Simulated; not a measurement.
Input (PBE/def2-TZVP):

Input:
```yaml
crystal:
  periodic: [false, false, false]
  atoms:
    - {symbol: N, position_ang: [-0.00000000, -0.00000000, -0.75733144]}
    - {symbol: O, position_ang: [0.00000000, 0.00000000, 0.66266501]}
basis:
  gaussian:
    orbitals: def2-TZVP
hamiltonian:
  xc: {name: PBE}
magnetization: {spin_polarized: true, initial_magnetization: 3}
relax: {f_tol: 0.003, max_steps: 100}
```

End of the output:

```
the calculation of the forces begins
reference -3527.69519564 eV, -129.6404072822 hartree; 9, 6 occupied and 53, 56 virtual orbitals, 306 factors
relax step   4: F+E_penalty+E_count = -3527.69517666 eV  Δ(F+E_penalty+E_count) = -5.088e-7 eV  max|allowed force component| = 5.222e-5 eV/Å  Δτ_max = 0.0001 Å  (33 SCF iters, accepted)
integrals: 0.01 GiB planned
306 factors; their error is unknown
mean field: 0.11 GiB planned
mean field evaluation 96: about -3527.6952 eV, gradient 1.5e-3 eV
mean field evaluation 128: about -3527.5060 eV, gradient 8.0e0 eV
mean field -3527.69517666 eV, -129.6404065847 hartree, gradient 2.0e-5 eV, S^2 3.757483; 7 other end points of the search recorded, 0 dependent functions left out
the calculation of the forces begins
reference -3527.69519564 eV, -129.6404072822 hartree; 9, 6 occupied and 53, 56 virtual orbitals, 306 factors
Total energy: -3527.69519564 eV, -129.6404072822 hartree
Atom 0 at    -0.000000    -0.000000    -0.764088 Å, force    -0.000000     0.000000    -0.000052 eV/Å
Atom 1 at     0.000000     0.000000     0.669422 Å, force     0.000000    -0.000000     0.000052 eV/Å
Dipole moment:     0.000000     0.000000     0.081783 e Å
```

The spin was set to a quartet (three unpaired electrons), an excited state of NO; the ground state is the doublet, which was not relaxed in this run. The geometry, energy and dipole are those of the quartet.
